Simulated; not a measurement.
Gas-phase electronic energies from the program, PBE0-D4/def2-TZVP geometries. CCSD(T)/CBS is the MP2 limit (def2-TZVPP, def2-QZVPP) plus CCSD(T) − MP2 in def2-TZVPP, frozen cores. DFT in def2-TZVPP. For Ge outer-core shells are correlated without core-valence functions, which leaves a few kJ/mol of doubt a bond. Scalar relativity is left out up to krypton. Each species was taken in one conformer, which may not be the lowest.

Reaction (redistribution): `O[SiH2][Zn][SiH3]` + `B[O][GeH3]` → `O[SiH2][O][GeH3]` + `[BH2][Zn][SiH3]`

Question: Is it downhill or uphill in electronic energy at CCSD(T)/CBS, and by how much? (Estimate.)

Answer: Computed: Uphill: ΔE = +11.2 kcal/mol.

Question: What do these levels give: r2SCAN-D4, ωB97M-V, r2SCAN, HF/def2-TZVPP, MP2/def2-TZVPP, MP2/CBS(def2)? (An estimate is asked.)

Answer: the program gave: r2SCAN-D4 13.5, ωB97M-V 12.2, r2SCAN 13.6, HF/def2-TZVPP 8.7, MP2/def2-TZVPP 10.5, MP2/CBS(def2) 10.7 kcal/mol.

Largest T1 diagnostic among the species: 0.014.

In def2-TZVPP, CCSD(T) changes the Hartree–Fock value by +2.3 kcal/mol (the triples alone add +0.7 kcal/mol) and MP2 by +1.8 kcal/mol. From PBE to PBE0 (25 % exact exchange), in def2-TZVPP and without D4, ΔE moves by −2.3 kcal/mol.

Wall-clock times of runs on species here (8 to 10 atoms): PBE0-D4/def2-TZVPP single point (4 runs), 2 to 3.4 s each; PBE0-D4/def2-TZVP vibrational analysis (3 runs), 85 s to 1.9 min each. They ran on 2 to 4 threads of Arm Neoverse V1 or Intel Xeon Platinum 8375C. The hosts were shared, and the program was a development build.
